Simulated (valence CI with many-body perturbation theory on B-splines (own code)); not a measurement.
Which ion has this spectrum?

A relativistic CI+MBPT calculation for an atom or ion with 13 electrons gives these levels (× 10³ cm⁻¹):

| J | Parity | E | g |
| --- | --- | --- | --- |
| 1/2 | odd | 0.00 | 0.61 |
| 1/2 | even | 2660.0 | 1.97 |
| 3/2 | odd | 27073 | 1.30 |
| 3/2 | even | 29246 | 1.56 |
| 5/2 | even | 29510 | 1.29 |
| 3/2 | even | 29723 | 0.97 |
| 1/2 | even | 29937 | 1.30 |
| 3/2 | even | 30449 | 0.82 |
| 3/2 | odd | 32146 | 0.59 |
| 5/2 | odd | 32444 | 0.98 |
| 3/2 | odd | 32445 | 1.15 |
| 1/2 | odd | 32891 | 0.41 |
| 3/2 | odd | 33093 | 1.23 |
| 5/2 | even | 35030 | 1.17 |

The energies are calculated, and their last digits are not significant.

(1) Which is it?
A. Ts104+
B. Lv103+
C. Nh100+
D. Fl101+

## Answers

(1) D. Fl101+, ground level (3s^2 3p1/2) J=1/2.

The run behind this took 77 s of wall time on one thread of Arm Neoverse V1. The host was shared, so the time is rough.
